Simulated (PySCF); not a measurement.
# How methods differ on the ionisation energy of Ds⁹⁵⁺

Ds⁹⁵⁺ [Ne] 3s2 3p3 (4S) → Ds⁹⁶⁺ [Ne] 3s2 3p2 (3P), as a difference of total energies. Computed with PySCF 2.14 in an uncontracted even-tempered set (16 s from 41 bohr⁻², ratio 2.5; 13 p from 54 bohr⁻², ratio 2.5; 4 d from 200 bohr⁻², ratio 2.7; 4 f from 300 bohr⁻², ratio 2.7), with the spin-free X2C one-electron Hamiltonian (Gaussian nucleus). Correlated levels: outer shells: 1s2 frozen; virtual orbitals above 40 to 60 times the deepest correlated orbital energy dropped. The calculations carry no spin-orbit coupling.

| method | ionisation energy (eV) |
| --- | --- |
| UHF | 16228.4 |
| LDA | 16225.1 |
| PBE | 16228.0 |
| PBE0 | 16228.4 |
| r2SCAN | 16231.2 |
| revPBE | 16227.9 |
| TPSS | 16228.8 |
| MP2 (outer shells) | 16229.4 |
| SCS-MP2 (outer shells) | 16229.1 |

Spin-orbit coupling is strong in these open shells (close to jj coupling). The scalar numbers leave it out and a first-order estimate fails, so it can dominate the gap to the real levels.

The ground level that NIST lists for one species does not belong to the high-spin term computed here, so part of any gap is the choice of state.

Breit and QED terms and the two-electron picture change are absent.

For comparison: 15500 ± 400 eV (theoretical estimate listed by NIST; NIST Atomic Spectra Database, ionization energies).
